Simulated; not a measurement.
Geometry optimisation, RKS PBE0-D4/def2-SVP.

Input file:

```yaml
crystal:
  periodic: [false, false, false]
  atoms:
    - { symbol: Zr, position_ang: [0.0, 0.0, 0.0] }
    - { symbol: O, position_ang: [0.0, 0.0, 2.42] }
    - { symbol: H, position_ang: [-0.9095, -0.2814, 2.7571] }
    - { symbol: "N", position_ang: [2.084, 0.0, -0.7359] }
    - { symbol: H, position_ang: [2.5823, -0.918, -0.9166] }
    - { symbol: H, position_ang: [2.5853, 0.918, -0.9082] }
    - { symbol: F, position_ang: [-0.9326, 1.6157, -0.6593] }
    - { symbol: F, position_ang: [-0.9326, -1.6157, -0.6593] }
    - { symbol: Cl, position_ang: [1.4718, -2.235, 0.8892] }
    - { symbol: H, position_ang: [0.7582, -1.1514, 2.1491] }
basis:
  gaussian: { orbitals: def2-SVP }
hamiltonian:
  xc: pbe0
  dispersion: d4
relax:
  f_tol: 0.15
  max_steps: 25
  restrain:
    - { distance: [0, 8], at: 2.52, k: 30.0 }
    - { distance: [9, 1], at: 1.01, k: 30.0 }
    - { distance: [0, 1], at: 3.27, k: 30.0 }
    - { distance: [9, 8], at: 2.57, k: 30.0 }
```

Run as:

```bash
$ dft run input.yaml --threads 4 --pin off --max-ram 5120MiB --backend cpu --events-out ev --progress --plain --runs-dir out
```

Task: Where does it end, and by what steps?

Result: It did not converge within its limit. The restraints hold the end off the free minimum; the threshold counts their pulls, which the force column leaves out. Restrained pairs: Zr1–Cl9 (2.82 → 2.49 Å), O2–H10 (1.40 → 0.99 Å), Zr1–O2 (2.42 → 3.26 Å), Cl9–H10 (1.81 → 2.57 Å). After 24 steps the energy has fallen by 2.733 eV (the restraints' own energy left out); F8 moved furthest, 1.82 Å.

```csv
step,energy less start (eV),largest force component (eV/Å),accepted
0,0.0000,2.456,yes
1,-0.4450,2.818,yes
2,-0.8560,1.959,yes
3,-1.1358,1.405,yes
4,-1.6032,1.313,yes
5,-1.9146,1.279,yes
6,-2.1566,0.940,yes
7,-2.3641,0.977,yes
8,-2.4488,0.841,yes
9,-2.4751,0.905,yes
10,-2.4658,1.491,yes
11,-2.5239,0.808,yes
12,-2.5413,0.940,yes
13,-2.5685,1.130,yes
14,-2.5987,1.095,yes
15,-2.6572,0.910,yes
16,-2.6806,0.974,yes
17,-2.6827,1.181,yes
18,-2.6807,1.335,yes
19,-2.7112,1.092,yes
20,-2.7238,1.087,yes
21,-2.7192,1.085,no
22,-2.7300,1.121,yes
23,-2.7283,1.031,yes
24,-2.7334,1.064,yes
```

```xyz
10
Properties=species:S:1:pos:R:3
Zr 0.050 -0.872 -0.559
O 0.863 0.291 2.371
H 0.071 0.698 2.742
N 1.798 0.085 -0.564
H 2.542 0.132 -1.254
H 2.031 0.603 0.284
F -1.365 0.334 -0.142
F -0.135 -1.600 -2.297
Cl 0.086 -2.676 1.154
H 0.766 -0.663 2.600
```

Time of the run: 26 s on 4 threads of AMD EPYC 9R45 96-Core Processor (Zen 5), with other jobs on the host, peak memory 0.34 GiB.
